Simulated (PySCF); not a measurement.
# Badger's rule along the sixth-period p block: bonds to Si

PBE0 in PySCF with def2-SVPD on every atom (core potentials on Tl, Pb, Bi, At), for the lowest determinant that a PBE0 search found; no spin–orbit coupling. Badger's rule says that Re = d + c·k^(−1/3) for bonds between atoms of fixed rows.

| molecule | state (unpaired electrons) | Re (Å) | k (mdyn/Å) |
| --- | --- | --- | --- |
| SiBi | doublet (π ↑) | 2.461 | 2.18 |
| SiAt | doublet (π ↑) | 2.557 | ? |
| SiPb | triplet (π ↑↑) | 2.591 | ? |
| TlSi | quartet (σ ↑, π ↑↑) | 2.687 | 0.778 |

**Question.** Fix c and d from SiBi and TlSi.

**Answer.** c = (2.687 − 2.461)/(0.778^(−1/3) − 2.18^(−1/3)) = 0.715, d = 2.461 − c·2.18^(−1/3) = 1.910 Å.

**Question.** Predict k of the others and set the computed values beside them.

**Answer.** 

```
molecule  k by the rule  k computed  difference (%)
    SiAt           1.35        1.58             -15
    SiPb           1.16        1.53             -25
```

The rule misses by 20 % on average; it knows nothing of spin state or of how ionic a bond is, and both change along this series.

Spin–orbit coupling is left out, which matters for elements this heavy, above all for dissociation energies. States were picked by a PBE0 search and need not be the measured ground states.
